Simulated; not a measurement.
A set of 12 reactions (redistribution), with CCSD(T)/CBS values in kJ/mol:

```
                                                                                     reaction     ΔE
        `[Cl][AlH][GeH3]` + `[SiH3][SiH]1[SiH2]S1` → `[SiH3][AlH][GeH3]` + `Cl[SiH]1[SiH2]S1`   83.4
                                `NBOCF` + `C[SiH2][AlH][OH]` → `C[SiH2]BN` + `[OH][AlH][O]CF`  -13.2
                                    `O[SiH2]OP` + `CC(C)[SiH3]` → `[SiH3]OP` + `CC([SiH3])CO`  196.8
          `N[Si]1(O)C[SiH2]1` + `C[SiH](F)[SiH2]S` → `O[Si]1(S)C[SiH2]1` + `C[SiH](F)[SiH2]N`    9.8
                      `[SiH3][GaH2]` + `N[SiH2][SiH2]F` → `N[SiH2][SiH2][SiH3]` + `[F][GaH2]`   28.3
  `N[Si](O)(F)Cl` + `[CH3][W](=[O])(=[S])[Cl]` → `N[Si](O)(Cl)Cl` + `[CH3][W](=[O])([F])=[S]`   62.3
                    `[SiH3]B[CH2][SnH3]` + `O[Si]1(O)CO1` → `O[Si]1([SnH3])CO1` + `OCB[SiH3]`  218.3
              `[SnH3][CH2][SnH3]` + `F[SiH2]B[SiH3]` → `F[SiH2][SnH3]` + `[SiH3]B[CH2][SnH3]`  -86.7
                `C=[CH][GeH2][SiH3]` + `FC#[C][GeH3]` → `FC#[C][GeH2][SiH3]` + `C=[CH][GeH3]`    0.0
`[SH][Al]([Cl])[Br]` + `[F][Zr]([F])([F])[F]` → `[F][Al]([Cl])[Br]` + `[F][Zr]([F])([F])[SH]`   23.8
                                     `COBBr` + `C[NH][SnH2][OH]` → `CNBBr` + `C[O][SnH2][OH]`  -25.3
                            `CNB(C)O` + `[OH][Al]([F])[Cl]` → `CB(O)O` + `C[NH][Al]([F])[Cl]`   28.2
```

Isolated molecules relaxed with PBE0-D4/def2-TZVP; ΔE leaves out vibrations. CCSD(T)/CBS adds triple-zeta CCSD(T) − MP2 to the extrapolated MP2 energy (def2 sets, frozen cores). This one scheme is used for every species. DFT in def2-TZVPP. B3LYP here is the variant with VWN-RPA as its local correlation; programs differ in this. def2 core potentials past Kr. For Br, Ga, Ge, Sn, W, Zr outer-core shells are correlated without core-valence functions, which leaves a few kJ/mol of doubt a bond. Scalar relativity is left out up to krypton. One conformer a species, not always the lowest.

**Question.** Give the mean, mean absolute and largest difference (level minus CCSD(T)/CBS, kJ/mol) for: PBE-D4, r2SCAN-D4, PBE0-D4, B3LYP-D4, ωB97M-V, B2PLYP, r2SCAN, PBE0, B3LYP, MP2/def2-TZVPP, SCS-MP2/def2-TZVPP, CCSD/def2-TZVPP, MP2/def2-QZVPP, HF/CBS(def2). (Estimate.)

**Answer.** The program gave:
```json
{"level": "PBE-D4", "mean": "-6.3", "mean absolute": "9.7", "largest": "-33.6"}
{"level": "r2SCAN-D4", "mean": "-2.9", "mean absolute": "4.2", "largest": "-12.6"}
{"level": "PBE0-D4", "mean": "-3.9", "mean absolute": "7.0", "largest": "-23.5"}
{"level": "B3LYP-D4", "mean": "-3.2", "mean absolute": "4.0", "largest": "-19.6"}
{"level": "ωB97M-V", "mean": "-2.3", "mean absolute": "3.6", "largest": "-13.1"}
{"level": "B2PLYP", "mean": "-1.3", "mean absolute": "1.7", "largest": "-11.0"}
{"level": "r2SCAN", "mean": "-3.0", "mean absolute": "4.2", "largest": "-13.5"}
{"level": "PBE0", "mean": "-4.1", "mean absolute": "7.2", "largest": "-27.1"}
{"level": "B3LYP", "mean": "-3.6", "mean absolute": "4.6", "largest": "-26.9"}
{"level": "MP2/def2-TZVPP", "mean": "2.4", "mean absolute": "4.5", "largest": "14.3"}
{"level": "SCS-MP2/def2-TZVPP", "mean": "1.3", "mean absolute": "2.9", "largest": "9.5"}
{"level": "CCSD/def2-TZVPP", "mean": "0.1", "mean absolute": "1.7", "largest": "7.0"}
{"level": "MP2/def2-QZVPP", "mean": "2.5", "mean absolute": "4.7", "largest": "15.1"}
{"level": "HF/CBS(def2)", "mean": "1.1", "mean absolute": "5.0", "largest": "16.8"}
```

The largest T1 diagnostic in the set is 0.023, for `[CH3][W](=[O])([F])=[S]` (customary mark 0.02).

CCSD(T)/CBS is a level of theory with its own doubt, and the functionals carry their triple-zeta basis error, so these figures describe this set and don't rank the functionals.

Wall times of runs on species here (4 to 15 atoms): PBE-D4/def2-TZVPP single point (47 runs), 1.1 to 12 s each on 2 to 4 threads; B3LYP-D4/def2-TZVPP single point (47 runs), 1.9 to 19 s each on 2 to 4 threads; CCSD(T)/def2-QZVPP single point (4 runs), 3 to 26 s each on one NVIDIA H100 GPU, with 2 threads; wB97M-V/def2-TZVPP single point (47 runs), 4.6 to 41 s each on 2 to 4 threads; PBE0-D4/def2-TZVP relaxation (47 runs), 6 s to 2.3 min each on 2 to 4 threads, plus one NVIDIA H100 GPU for 2 of the runs; PBE0-D4/def2-TZVP vibrational analysis (36 runs), 27 s to 9.3 min each on 2 to 4 threads. They ran on various AMD EPYC, Arm Neoverse and Intel Xeon processors (where recorded). Some hosts and some GPUs were shared, and the program was a development build.
